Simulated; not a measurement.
Pa2.25+, 88.75 electrons, occupied as [Hg] 5f(up 1, down 1) 7s2 6p(up 2.75, down 2) (fractional occupations, a model configuration). All-electron calculation, scalar-relativistic Kohn-Sham, r2SCAN, spin-polarised, spherical densities, finite nucleus; meta-GGA in the generalised Kohn-Sham scheme; Fermi nuclear charge, rms radius 5.6995 fm. Program: a radial shooting solver on a logarithmic mesh with Libxc functionals.

Unscreened Slater integrals over Kohn-Sham orbitals (hartree). They are taken over the spin-up orbitals.

integral      value
F0(7s,7s)   0.26615
F0(7s,5f)   0.32865
G3(7s,5f)  0.027127
F0(7s,6p)   0.31882
G1(7s,6p)  0.034158
F0(5f,5f)   0.63112
F2(5f,5f)   0.31244
F4(5f,5f)   0.20250
F6(5f,5f)   0.14799
F0(5f,6p)   0.54470
F2(5f,6p)   0.25671
G2(5f,6p)   0.18691
G4(5f,6p)   0.13615
F0(6p,6p)   0.50008
F2(6p,6p)   0.27468

Derived for the open shells (J is the average intra-shell exchange parameter used in DFT+U). 5f: F4/F2 = 0.648, F6/F2 = 0.474, J = (286 F2 + 195 F4 + 250 F6)/6435 = 0.02577 hartree. 6p: J = F2/5 = 0.05494 hartree.

Time and hardware: the calculation behind this took 0.59 s (wall time) on one thread (processor not recorded).
